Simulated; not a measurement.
Consider the substitution at a C–C bond: `C=C(Cl)C(C)=O` + `OB(F)F` → `CC(=O)OB(F)F` + `C=CCl`.

Gas-phase electronic energies from the program, PBE0-D4/def2-TZVP geometries. CCSD(T)/CBS is the MP2 limit (def2-TZVPP, def2-QZVPP) plus CCSD(T) − MP2 in def2-TZVPP, frozen cores. This one scheme is used for every species. Functionals use def2-TZVPP. B3LYP here is the variant with VWN-RPA as its local correlation; programs differ in this. Each species was taken in one conformer, which may not be the lowest.

```tsv
level	ΔE (kJ/mol)	difference from CCSD(T)/CBS
r2SCAN-D4	-3.5	-8.2
PBE0-D4	-0.8	-5.5
B3LYP-D4	-3.4	-8.1
ωB97X-V	-6.5	-11.2
ωB97M-V	-3.8	-8.5
B2PLYP	-3.8	-8.5
PBE	-3.8	-8.5
r2SCAN	-4.4	-9.1
PBE0	-4.0	-8.7
B3LYP	-9.3	-14.0
MP2/def2-TZVPP	8.3	3.6
SCS-MP2/def2-TZVPP	3.4	-1.3
CCSD(T)/def2-TZVPP	1.8	-2.9
HF/def2-QZVPP	-21.1	-25.8
HF/CBS(def2)	-21.1	-25.8
MP2/CBS(def2)	11.2	6.5
CCSD(T)/CBS	4.7	0
```

Largest T1 diagnostic among the species: 0.014.

The D4 term adds +5.9 kJ/mol with B3LYP and +3.1 kJ/mol with PBE0; it sums over pairs of atoms, weighted by their polarisabilities, and B3LYP, whose exchange is more repulsive, gets the larger term. In def2-TZVPP, CCSD(T) changes the Hartree–Fock value by +22.6 kJ/mol (the triples alone add +3.3 kJ/mol) and MP2 changes it by +29.0 kJ/mol.

CCSD(T)/CBS has its own doubt, a few kJ/mol and more with outer-core shells, so smaller differences from it don't rank the levels.

Wall-clock times of runs on species here (5 to 11 atoms): PBE0-D4/def2-TZVPP single point (4 runs), 0.6 to 3.1 s each; B97M-V/def2-TZVPP single point (3 runs), 1.4 to 4 s each; PBE0-D4/def2-TZVP vibrational analysis (3 runs), 15 to 91 s each; CCSD(T)/def2-QZVPP single point (2 runs), 41 to 68 s each. They ran on 4 threads of various Arm Neoverse and Intel Xeon processors. The hosts were shared, so the times are rough. The program was a development build.
